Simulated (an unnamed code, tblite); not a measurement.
Cost and result up the ladder for Cu(C2H4)2 (C₄H₈Cu) (13 atoms). The state is a doublet with charge 0. Geometry: B3LYP-D4/def2-SVP.

```xyz
13

Cu    0.000    0.001    0.000
C     1.126   -0.795    1.511
C     1.392    0.586    1.380
H     0.458   -1.162    2.297
H     1.813   -1.537    1.091
H     2.288    0.934    0.856
H     0.934    1.310    2.062
C    -1.127    0.795   -1.511
C    -1.391   -0.586   -1.380
H    -1.813    1.537   -1.091
H    -0.459    1.162   -2.298
H    -0.933   -1.310   -2.062
H    -2.287   -0.935   -0.855
```

The unnamed code on 4 threads of Arm Neoverse V1 on a shared host; xTB runs through tblite. Times are rough, summed over both states, and most runs start from the orbitals of an earlier one. PBE-QIDH/def2-TZVP serves as the yardstick here, not as an exact answer. Differences are given only for rows in sets of like size (and for xTB, whose basis is part of the method), since another set adds its own error. The other state is a quartet at its own geometry, which has other bonds, so the gap mixes isomer and spin.

The 6-31G sets use Cartesian d functions. The xTB rows come from tblite. B3LYP takes the VWN-RPA correlation. Correlated methods freeze 13 core orbitals. The rows differ in basis, and correlated rows in double-zeta sets carry the largest basis error. In CCSD on the charge 0 quartet the largest single amplitude is 0.35, so its Hartree–Fock determinant may place the open shell otherwise than the density functionals do.

Run but left out: HF/6-31G, MP2/def2-SVP, MP2/def2-TZVP (doublet: ⟨S²⟩ 0.92 to 1.23, where a pure state has 0.75); HF/def2-SVP, HF/def2-TZVP (quartet: a determinant that CCSD turns far, T1 0.054).

Second-order perturbation terms are unreliable where d shells bring near-degenerate states, and here B2PLYP/def2-TZVP, PBE-QIDH/def2-TZVP lie more than 0.4 eV from the median of the functionals without such a term.

Correlated methods converge slowly with the basis, most of all in double-zeta sets.

xTB has no spin-polarisation term.

| level | functions | quartet − doublet (eV) | difference from PBE-QIDH/def2-TZVP (eV) | remarks |
| --- | --- | --- | --- | --- |
| GFN1-xTB | 41 | 3.91 | -0.53 | – |
| r2SCAN-D4/def2-TZVP | 217 | 3.58 | -0.85 | – |
| PBE-QIDH/def2-TZVP | 217 | 4.44 | 0.00 | – |
| B2PLYP/def2-TZVP | 217 | 4.27 | -0.16 | – |
| CCSD(T)/def2-SVP | 127 | 3.73 | – | large T1 (0.054) (quartet), spin-contaminated (⟨S²⟩ 0.92) (doublet) |
| GFN2-xTB | 33 | 4.00 | -0.44 | – |
| PBE-D4/def2-TZVP | 217 | 3.73 | -0.71 | – |
| B3LYP-D4/6-31G | 81 | 3.54 | – | – |
| PBE0-D4/def2-TZVP (with forces) | 217 | 3.66 | -0.77 | – |

(1) Estimate how long each takes.

Results:

(1) B3LYP-D4/6-31G 6 s; PBE-D4/def2-TZVP 9.1 s; PBE0-D4/def2-TZVP (with forces) 20 s; r2SCAN-D4/def2-TZVP 23 s; B2PLYP/def2-TZVP 26 s; PBE-QIDH/def2-TZVP 30 s; CCSD(T)/def2-SVP 2.5 min. On shared hardware such times vary by a factor of up to 3.
